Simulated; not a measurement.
The lawrencium ion Lr3+, 100 electrons, occupied as [Rn] 5f14.

Method: Dirac Kohn-Sham, PBE, spin-unpolarised, spherical densities, finite nucleus; Fermi nuclear charge, rms radius 5.95 fm (estimated from 0.836 A^(1/3) + 0.57 fm); computed with a radial shooting solver on a logarithmic mesh with Libxc functionals.

Energy parts (hartree):
total: -37724.9731
kinetic: 49648.3479
electron-nucleus: -100514.9972
Hartree: 13735.4470
exchange-correlation: -593.7709

Orbitals (lengths in bohr, moments of r in powers of bohr; r(max) is where P^2 peaks; r(90%) holds 90 % of the orbital's charge):
orbital,occ.,eigenvalue (hartree),<r^2>,r(90%),<1/r>,r(max),small-component weight
1s1/2,2,-5632.825,0.0001871,0.0215,152.6,0.006496,1.67e-01
2s1/2,2,-1101.152,0.002700,0.0752,39.72,0.04045,4.03e-02
2p1/2,2,-1068.170,0.001800,0.0643,39.87,0.02771,4.06e-02
2p3/2,4,-817.1684,0.002952,0.0801,26.01,0.03820,3.25e-02
3s1/2,2,-288.2361,0.01760,0.183,14.21,0.1151,1.40e-02
3p1/2,2,-272.6381,0.01557,0.175,14.16,0.1056,1.41e-02
3p3/2,4,-213.1260,0.02157,0.204,10.47,0.1261,1.16e-02
3d3/2,4,-188.6336,0.01594,0.181,10.38,0.09607,1.15e-02
3d5/2,6,-177.4792,0.01750,0.189,9.735,0.1013,1.10e-02
4s1/2,2,-78.71021,0.07984,0.381,6.091,0.2550,5.32e-03
4p1/2,2,-71.33539,0.07835,0.380,5.992,0.2498,5.23e-03
4p3/2,4,-54.96758,0.1035,0.435,4.732,0.2882,4.30e-03
4d3/2,4,-43.37148,0.1000,0.435,4.562,0.2746,4.08e-03
4d5/2,6,-40.51941,0.1075,0.451,4.334,0.2850,3.87e-03
4f5/2,6,-25.24029,0.09570,0.440,4.103,0.2364,3.53e-03
4f7/2,8,-24.43421,0.09912,0.447,4.018,0.2409,3.44e-03
5s1/2,2,-19.11306,0.3217,0.756,2.780,0.5157,1.89e-03
5p1/2,2,-15.99833,0.3401,0.781,2.670,0.5244,1.78e-03
5p3/2,4,-11.65297,0.4501,0.899,2.182,0.5998,1.42e-03
5d3/2,4,-7.10319,0.5360,0.996,1.964,0.6308,1.19e-03
5d5/2,6,-6.46734,0.5805,1.04,1.870,0.6540,1.11e-03
5f5/2,6,-1.42150,1.134,1.53,1.372,0.7559,6.41e-04
5f7/2,8,-1.32342,1.215,1.59,1.329,0.7723,6.07e-04
6s1/2,2,-3.52367,1.542,1.67,1.156,1.074,4.63e-04
6p1/2,2,-2.57024,1.887,1.87,1.034,1.156,3.77e-04
6p3/2,4,-1.88194,2.733,2.25,0.8263,1.375,2.56e-04
6d3/2,0,-0.89620,5.521,3.29,0.5724,1.820,1.19e-04
6d5/2,0,-0.85075,6.072,3.44,0.5420,1.919,1.07e-04
7s1/2,0,-0.93561,8.849,3.99,0.4488,2.585,8.20e-05

The highest occupied level is 5f7/2 at -36.012 eV. The density falls to 0.001 e/bohr^3 at r = 3.24 bohr.

The run behind this needed 0.28 s of wall time on one thread (processor not recorded).
